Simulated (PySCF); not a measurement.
Finite-field polarisability of O⁺ (oxygen, charge +1)

[He] 2s2 2p3, high-spin 4S determinant. Calculation: PySCF 2.14, in ANO-RCC-VTZP; the spin-free X2C one-electron Hamiltonian (Gaussian nucleus). Frozen: 1s2. Energy changes in a uniform field (μhartree):

| axis | F (au) | HF | MP2 | CCSD | CCSD(T) |
| --- | --- | --- | --- | --- | --- |
| x | 0.0088 | -99.035 | -95.688 | -95.746 | -95.779 |
| x | 0.0176 | -396.144 | -382.778 | -383.006 | -383.137 |

(1) Derive α along x at CCSD(T) from the two fields.

(2) And the mean polarisability at each level?

The basis has no added diffuse functions, which lowers α.

## Answers

(1) With ΔE = −αF²/2 − γF⁴/24, α = −(16 ΔE(F) − ΔE(2F))/(6F²) = 2.474 bohr³.

(2) HF 2.558, MP2 2.471, CCSD 2.473, CCSD(T) 2.474 bohr³.
